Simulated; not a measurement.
Values are calculated unless marked as measured or tabulated.
All-electron atom: the osmium ion Os4+ in [Xe] 4f14 5d4. Code: a radial shooting solver on a logarithmic mesh with Libxc functionals. Model: scalar-relativistic Kohn-Sham, SCAN, spin-polarised, spherical densities, finite nucleus; open shells are filled with parallel spins first (spin-orbit coupling, left out, can overturn this in heavy ions); meta-GGA in the generalised Kohn-Sham scheme; Fermi nuclear charge, rms radius 5.4126 fm.

Radial electron density D(r) = 4 pi r^2 rho(r):

r (bohr),D(r) (e/bohr),spin D(r)
0.003344,45.22,-0.000535
0.003862,53.08,-0.000624
0.004496,62.03,-0.000726
0.005192,70.87,-0.000827
0.006044,80.16,-0.000936
0.006981,88.41,-0.00104
0.008126,95.86,-0.00115
0.009385,101.1,-0.00126
0.01084,104.1,-0.00139
0.01262,104.4,-0.00156
0.01457,102.3,-0.00176
0.01696,98.42,-0.00199
0.01959,94.65,-0.00214
0.02281,92.66,-0.00195
0.02634,94.58,-0.000853
0.03067,101.8,0.00248
0.03541,113.0,0.00955
0.0409,126.1,0.0232
0.04761,137.2,0.0482
0.05499,141.1,0.0852
0.06402,136.0,0.139
0.07393,124.6,0.202
0.08607,112.8,0.267
0.0994,108.7,0.310
0.1157,114.7,0.308
0.1336,125.1,0.247
0.1543,129.9,0.134
0.1797,120.1,0.00603
0.2075,98.84,-0.0461
0.2416,76.80,0.0437
0.279,68.04,0.257
0.3248,72.79,0.506
0.3751,80.49,0.607
0.4366,79.52,0.452
0.5043,67.15,0.144
0.5824,49.63,-0.0704
0.678,33.99,0.104
0.783,24.96,0.725
0.9115,19.85,1.75
1.053,16.46,2.73
1.226,12.68,3.34
1.415,8.857,3.29
1.648,5.327,2.67
1.903,2.933,1.86
2.198,1.433,1.09
2.558,0.5794,0.500
2.955,0.2073,0.193
3.44,0.05581,0.0541
3.972,0.01235,0.0122
4.625,0.001799,0.00179
5.341,0.0001999,0.000200

D(r) has 4 maxima, at r = 0.0119, 0.0546, 0.152, 0.400 bohr, and minima at 0.0230, 0.0986, 0.283 bohr, inside which lie 1.90, 11.08, 29.96 electrons.

Time and hardware: the calculation behind this needed 0.29 s of wall time on one thread (processor not recorded).
